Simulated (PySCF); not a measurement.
PySCF job for B(F)2(Et) (C2H5BF2), SMILES CCB(F)F, PBE/def2-TZVP. The structure is a stationary point at PBE0-D3(BJ)/def2-SVP. The values are those of a single conformer.

```python
import numpy as np
from pyscf import gto, scf, dft, lo
from pyscf.data import radii
from pyscf.prop.polarizability import rks as pol

mol = gto.M(
    atom='''
    B     0.01239307    0.60689203    0.00000000
    F    -1.30709108    0.69747293   -0.00000000
    F     0.67216877    1.75400595   -0.00000000
    C     0.76181410   -0.76282410   -0.00000000
    C    -0.12147437   -2.00331283   -0.00000000
    H     1.44425882   -0.75519095    0.87008005
    H     1.44425882   -0.75519095   -0.87008005
    H    -0.77612652   -2.03104522   -0.88431624
    H    -0.77612652   -2.03104522    0.88431624
    H     0.47403236   -2.92847618    0.00000000
    ''',
    basis='def2-TZVP',
    charge=0,
    spin=0,
    symmetry=True,
    max_memory=1600,
    verbose=4,
)
mf = dft.RKS(mol, xc='pbe').density_fit(auxbasis='def2-universal-jkfit')
mf.grids.level = 3
mf.conv_tol = 1e-10
mf.max_cycle = 100
mf.kernel()
mf.analyze()

# [left out here: the lines that compute and print the populations, bond orders and multipoles]
```

Program output:

```
[...]
MO #113 (A' #75), energy= 2.55368437483054 occ= 0
MO #114 (A' #76), energy= 2.59067493796409 occ= 0
MO #115 (A' #77), energy= 2.64525581465206 occ= 0
MO #116 (A' #78), energy= 2.66756199777139 occ= 0
MO #117 (A" #39), energy= 2.6738085451601 occ= 0
MO #118 (A" #40), energy= 2.70963507403126 occ= 0
MO #119 (A' #79), energy= 2.72638325561726 occ= 0
MO #120 (A' #80), energy= 2.77023766960812 occ= 0
MO #121 (A' #81), energy= 2.83202493739116 occ= 0
MO #122 (A' #82), energy= 2.89059565231129 occ= 0
MO #123 (A" #41), energy= 2.94101034420258 occ= 0
MO #124 (A' #83), energy= 2.94822125635935 occ= 0
MO #125 (A" #42), energy= 2.98606579921497 occ= 0
MO #126 (A' #84), energy= 3.01242786843757 occ= 0
MO #127 (A' #85), energy= 3.07461380186986 occ= 0
MO #128 (A' #86), energy= 3.1336409226357 occ= 0
MO #129 (A" #43), energy= 3.13975739451015 occ= 0
MO #130 (A" #44), energy= 3.15620439809179 occ= 0
MO #131 (A' #87), energy= 3.25556144750466 occ= 0
MO #132 (A" #45), energy= 3.25715809697538 occ= 0
MO #133 (A' #88), energy= 3.31113843280138 occ= 0
MO #134 (A' #89), energy= 3.37654106378153 occ= 0
MO #135 (A" #46), energy= 3.3789340515558 occ= 0
MO #136 (A" #47), energy= 3.41153407638836 occ= 0
MO #137 (A" #48), energy= 3.44304858392106 occ= 0
MO #138 (A' #90), energy= 3.47027210806772 occ= 0
MO #139 (A" #49), energy= 3.58024068151281 occ= 0
MO #140 (A" #50), energy= 3.67432723688356 occ= 0
MO #141 (A' #91), energy= 3.68168292253144 occ= 0
MO #142 (A' #92), energy= 3.7384861926515 occ= 0
MO #143 (A' #93), energy= 3.74877702410528 occ= 0
MO #144 (A" #51), energy= 3.82766627605505 occ= 0
MO #145 (A' #94), energy= 3.88347466909281 occ= 0
MO #146 (A' #95), energy= 3.91051393778795 occ= 0
MO #147 (A' #96), energy= 3.95161530416632 occ= 0
MO #148 (A' #97), energy= 4.1021750205343 occ= 0
MO #149 (A' #98), energy= 4.11323110129222 occ= 0
MO #150 (A' #99), energy= 4.24995565829235 occ= 0
MO #151 (A" #52), energy= 4.27941861241655 occ= 0
MO #152 (A' #100), energy= 4.28913978615379 occ= 0
MO #153 (A" #53), energy= 4.3523291965469 occ= 0
MO #154 (A' #101), energy= 4.42776955569816 occ= 0
MO #155 (A' #102), energy= 4.53662953505921 occ= 0
MO #156 (A' #103), energy= 4.68895266278575 occ= 0
MO #157 (A" #54), energy= 6.70382115590216 occ= 0
MO #158 (A' #104), energy= 6.7087191443565 occ= 0
MO #159 (A' #105), energy= 6.7240719764188 occ= 0
MO #160 (A" #55), energy= 6.72521046874817 occ= 0
MO #161 (A" #56), energy= 6.76294911620858 occ= 0
MO #162 (A' #106), energy= 6.82990619253163 occ= 0
MO #163 (A" #57), energy= 6.87085137287368 occ= 0
MO #164 (A' #107), energy= 6.89654637081198 occ= 0
MO #165 (A' #108), energy= 6.95511139707969 occ= 0
MO #166 (A" #58), energy= 6.96194124373297 occ= 0
MO #167 (A' #109), energy= 7.0109857078358 occ= 0
MO #168 (A" #59), energy= 7.05424278637277 occ= 0
MO #169 (A' #110), energy= 7.22217649847254 occ= 0
MO #170 (A' #111), energy= 7.38013857105987 occ= 0
MO #171 (A" #60), energy= 8.15237847577114 occ= 0
MO #172 (A' #112), energy= 8.26020012310858 occ= 0
MO #173 (A' #113), energy= 8.27184270784204 occ= 0
MO #174 (A" #61), energy= 8.27628638323649 occ= 0
MO #175 (A" #62), energy= 8.56252210178654 occ= 0
MO #176 (A" #63), energy= 8.65301500832727 occ= 0
MO #177 (A' #114), energy= 8.705137754052 occ= 0
MO #178 (A' #115), energy= 8.76245153967441 occ= 0
MO #179 (A' #116), energy= 8.78069554140178 occ= 0
MO #180 (A' #117), energy= 8.94403696585374 occ= 0
MO #181 (A' #118), energy= 15.4987356211213 occ= 0
MO #182 (A' #119), energy= 22.0170320883159 occ= 0
MO #183 (A' #120), energy= 22.1487057023538 occ= 0
MO #184 (A' #121), energy= 56.5693850373248 occ= 0
MO #185 (A' #122), energy= 56.7920295852112 occ= 0
 ** Mulliken pop on meta-lowdin orthogonal AOs  **
 ** Mulliken pop  **
pop of  0 B 1s            1.99954
pop of  0 B 2s            0.68589
pop of  0 B 3s            0.00983
pop of  0 B 4s            0.00033
pop of  0 B 5s            0.00081
pop of  0 B 2px           0.55751
pop of  0 B 2py           0.66954
pop of  0 B 2pz           0.40760
pop of  0 B 3px           0.02216
pop of  0 B 3py           0.01937
pop of  0 B 3pz           0.00450
pop of  0 B 4px           0.00218
pop of  0 B 4py           0.00137
pop of  0 B 4pz           0.00024
pop of  0 B 3dxy          0.00335
pop of  0 B 3dyz          0.00182
pop of  0 B 3dz^2         0.00057
pop of  0 B 3dxz          0.00387
pop of  0 B 3dx2-y2       0.00244
pop of  0 B 4dxy          0.00115
pop of  0 B 4dyz          0.00041
pop of  0 B 4dz^2         0.00012
pop of  0 B 4dxz          0.00037
pop of  0 B 4dx2-y2       0.00119
pop of  0 B 4f-3          0.00047
pop of  0 B 4f-2          0.00005
pop of  0 B 4f-1          0.00055
pop of  0 B 4f+0          0.00055
pop of  0 B 4f+1          0.00047
pop of  0 B 4f+2          0.00015
pop of  0 B 4f+3          0.00052
pop of  1 F 1s            1.99995
pop of  1 F 2s            1.77040
pop of  1 F 3s            0.00285
pop of  1 F 4s            0.00084
pop of  1 F 5s            0.00003
pop of  1 F 2px           1.73864
pop of  1 F 2py           1.91824
pop of  1 F 2pz           1.82156
pop of  1 F 3px           0.00028
pop of  1 F 3py           0.00342
pop of  1 F 3pz           0.00077
pop of  1 F 4px           0.00040
pop of  1 F 4py           0.00012
pop of  1 F 4pz           0.00013
pop of  1 F 3dxy          0.00132
pop of  1 F 3dyz          0.00003
pop of  1 F 3dz^2         0.00123
pop of  1 F 3dxz          0.00159
pop of  1 F 3dx2-y2       0.00391
pop of  1 F 4dxy          0.00013
pop of  1 F 4dyz          0.00001
pop of  1 F 4dz^2         0.00021
pop of  1 F 4dxz          0.00015
pop of  1 F 4dx2-y2       0.00065
pop of  1 F 4f-3          0.00007
pop of  1 F 4f-2          0.00000
pop of  1 F 4f-1          0.00000
pop of  1 F 4f+0          0.00002
pop of  1 F 4f+1          0.00010
pop of  1 F 4f+2          0.00005
pop of  1 F 4f+3          0.00021
pop of  2 F 1s            1.99995
pop of  2 F 2s            1.77024
pop of  2 F 3s            0.00291
pop of  2 F 4s            0.00089
pop of  2 F 5s            0.00003
pop of  2 F 2px           1.87534
pop of  2 F 2py           1.78022
pop of  2 F 2pz           1.82582
pop of  2 F 3px           0.00268
pop of  2 F 3py           0.00119
pop of  2 F 3pz           0.00078
pop of  2 F 4px           0.00022
pop of  2 F 4py           0.00029
pop of  2 F 4pz           0.00013
pop of  2 F 3dxy          0.00332
pop of  2 F 3dyz          0.00123
pop of  2 F 3dz^2         0.00122
pop of  2 F 3dxz          0.00040
pop of  2 F 3dx2-y2       0.00194
pop of  2 F 4dxy          0.00053
pop of  2 F 4dyz          0.00013
pop of  2 F 4dz^2         0.00021
pop of  2 F 4dxz          0.00004
pop of  2 F 4dx2-y2       0.00026
pop of  2 F 4f-3          0.00006
pop of  2 F 4f-2          0.00004
pop of  2 F 4f-1          0.00007
pop of  2 F 4f+0          0.00002
pop of  2 F 4f+1          0.00003
pop of  2 F 4f+2          0.00001
pop of  2 F 4f+3          0.00021
pop of  3 C 1s            1.99985
pop of  3 C 2s            1.00979
pop of  3 C 3s            0.00195
pop of  3 C 4s            0.00100
pop of  3 C 5s            0.00004
pop of  3 C 2px           1.11337
pop of  3 C 2py           1.10462
pop of  3 C 2pz           1.10895
pop of  3 C 3px           0.00233
pop of  3 C 3py           0.00212
pop of  3 C 3pz           0.00183
pop of  3 C 4px           0.00060
pop of  3 C 4py           0.00054
pop of  3 C 4pz           0.00025
pop of  3 C 3dxy          0.00091
pop of  3 C 3dyz          0.00025
pop of  3 C 3dz^2         0.00060
pop of  3 C 3dxz          0.00090
pop of  3 C 3dx2-y2       0.00055
pop of  3 C 4dxy          0.00018
pop of  3 C 4dyz          0.00014
pop of  3 C 4dz^2         0.00016
pop of  3 C 4dxz          0.00032
pop of  3 C 4dx2-y2       0.00033
pop of  3 C 4f-3          0.00006
pop of  3 C 4f-2          0.00001
pop of  3 C 4f-1          0.00003
pop of  3 C 4f+0          0.00003
pop of  3 C 4f+1          0.00111
pop of  3 C 4f+2          0.00007
pop of  3 C 4f+3          0.00069
pop of  4 C 1s            1.99985
pop of  4 C 2s            1.02807
pop of  4 C 3s            0.00220
pop of  4 C 4s            0.00080
pop of  4 C 5s            0.00002
pop of  4 C 2px           1.09706
pop of  4 C 2py           1.05886
pop of  4 C 2pz           1.13619
pop of  4 C 3px           0.00221
pop of  4 C 3py           0.00284
pop of  4 C 3pz           0.00168
pop of  4 C 4px           0.00034
pop of  4 C 4py           0.00054
pop of  4 C 4pz           0.00019
pop of  4 C 3dxy          0.00106
pop of  4 C 3dyz          0.00007
pop of  4 C 3dz^2         0.00079
pop of  4 C 3dxz          0.00103
pop of  4 C 3dx2-y2       0.00034
pop of  4 C 4dxy          0.00025
pop of  4 C 4dyz          0.00007
pop of  4 C 4dz^2         0.00013
pop of  4 C 4dxz          0.00026
pop of  4 C 4dx2-y2       0.00018
pop of  4 C 4f-3          0.00002
pop of  4 C 4f-2          0.00001
pop of  4 C 4f-1          0.00002
pop of  4 C 4f+0          0.00001
pop of  4 C 4f+1          0.00117
pop of  4 C 4f+2          0.00005
pop of  4 C 4f+3          0.00063
pop of  5 H 1s            0.85416
pop of  5 H 2s            0.00388
pop of  5 H 3s            0.00238
pop of  5 H 2px           0.00030
pop of  5 H 2py           0.00010
pop of  5 H 2pz           0.00034
pop of  6 H 1s            0.85416
pop of  6 H 2s            0.00388
pop of  6 H 3s            0.00238
pop of  6 H 2px           0.00030
pop of  6 H 2py           0.00010
pop of  6 H 2pz           0.00034
pop of  7 H 1s            0.87655
pop of  7 H 2s            0.00365
pop of  7 H 3s            0.00237
pop of  7 H 2px           0.00027
pop of  7 H 2py           0.00007
pop of  7 H 2pz           0.00036
pop of  8 H 1s            0.87655
pop of  8 H 2s            0.00365
pop of  8 H 3s            0.00237
pop of  8 H 2px           0.00027
pop of  8 H 2py           0.00007
pop of  8 H 2pz           0.00036
pop of  9 H 1s            0.87735
pop of  9 H 2s            0.00357
pop of  9 H 3s            0.00231
pop of  9 H 2px           0.00019
pop of  9 H 2py           0.00045
pop of  9 H 2pz           0.00005
 [note: PySCF takes these on meta-Lowdin orbitals]
 ** Mulliken atomic charges  **
charge of    0B =      0.60107
charge of    1F =     -0.26730
charge of    2F =     -0.27043
charge of    3C =     -0.35361
charge of    4C =     -0.33694
charge of    5H =      0.13884
charge of    6H =      0.13884
charge of    7H =      0.11673
charge of    8H =      0.11673
charge of    9H =      0.11608
Dipole moment(X, Y, Z, Debye):  0.73419, -1.38656,  0.00000
Mulliken charges [ 0.4327 -0.2058 -0.2012 -0.3123 -0.3324  0.1282  0.1282  0.1216  0.1216
  0.1193] spin [0. 0. 0. 0. 0. 0. 0. 0. 0. 0.]
lowdin charges [-0.9048  0.3665  0.3609 -0.2473 -0.3028  0.1749  0.1749  0.1282  0.1282
  0.1212] spin [0. 0. 0. 0. 0. 0. 0. 0. 0. 0.]
 [note: the Lowdin charges and Wiberg indices use the raw AOs, symmetrically orthogonalised, and depend strongly on the basis; negative B and positive F are an artefact of this scheme]
meta_lowdin charges [ 0.6011 -0.2673 -0.2704 -0.3536 -0.3369  0.1388  0.1388  0.1167  0.1167
  0.1161] spin [0. 0. 0. 0. 0. 0. 0. 0. 0. 0.]
IAO charges [ 0.7024 -0.2953 -0.2982 -0.4638 -0.4198  0.1691  0.1691  0.1456  0.1456
  0.1453] spin [0. 0. 0. 0. 0. 0. 0. 0. 0. 0.]
bond order B1-F2: Mayer 1.261, Wiberg (Lowdin) 2.114
bond order B1-F3: Mayer 1.250, Wiberg (Lowdin) 2.114
bond order B1-C4: Mayer 1.050, Wiberg (Lowdin) 1.261
bond order B1-C5: Mayer 0.013, Wiberg (Lowdin) 0.203
bond order C4-C5: Mayer 0.990, Wiberg (Lowdin) 1.278
bond order B1-H6: Mayer 0.037, Wiberg (Lowdin) 0.136
bond order C4-H6: Mayer 0.924, Wiberg (Lowdin) 0.788
bond order B1-H7: Mayer 0.037, Wiberg (Lowdin) 0.136
bond order C4-H7: Mayer 0.924, Wiberg (Lowdin) 0.788
bond order C5-H8: Mayer 0.969, Wiberg (Lowdin) 0.900
bond order C5-H9: Mayer 0.969, Wiberg (Lowdin) 0.900
bond order C5-H10: Mayer 0.963, Wiberg (Lowdin) 0.906
dipole / D [ 0.7342 -1.3866 -0.    ] traceless quadrupole (Buckingham) / D A [[-1.2543 -0.9596 -0.    ]
 [-0.9596 -2.464  -0.    ]
 [-0.     -0.      3.7183]]
ESP charges [ 0.6266 -0.2703 -0.3015 -0.0609 -0.2827  0.0303  0.0303  0.0726  0.0726
  0.0832]
Isotropic polarizability 39.3304902575
Polarizability anisotropy 8.63325898198
 [note: both in bohr^3; this anisotropy is taken from the diagonal elements alone and leaves out the xy element, 0.82 bohr^3]
```

Self-consistency was reached.
